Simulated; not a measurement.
Results of a calculation; reference values are marked as such.
Spin polarisation of the 5f4 shell in neutral neptunium. Start: [Rn] 5f(up 2, down 2) 6d(up 0.5, down 0.5) 7s2; electrons of 5f are moved from spin down to spin up, other shells keep equal spins. Level of theory: non-relativistic Kohn-Sham, PBE, spin-polarised, spherical densities, point nucleus (a radial shooting solver on a logarithmic mesh with Libxc functionals).

moment (Bohr magnetons)  E - E(0) (eV)  e(5f up) (eV)  e(5f down) (eV)  7s down minus up (eV)
0                                0.000        -11.140          -11.140                  0.000
1                               -0.152        -11.433          -10.825                  0.031
2                               -0.608        -11.705          -10.489                  0.062
3                               -1.369        -11.956          -10.130                  0.094
4                               -2.435        -12.186           -9.748                  0.126

At moment 4 the spin-polarisation energy is -2.435 eV and the 5f exchange splitting 2.438 eV, that is 0.610 eV per Bohr magneton; E = -I m^2/4 would give I = 0.609 eV.

Timing: 5 timed runs behind this needed 0.26 to 0.27 s of wall time each (median 0.26 s), on one thread (processor not recorded).
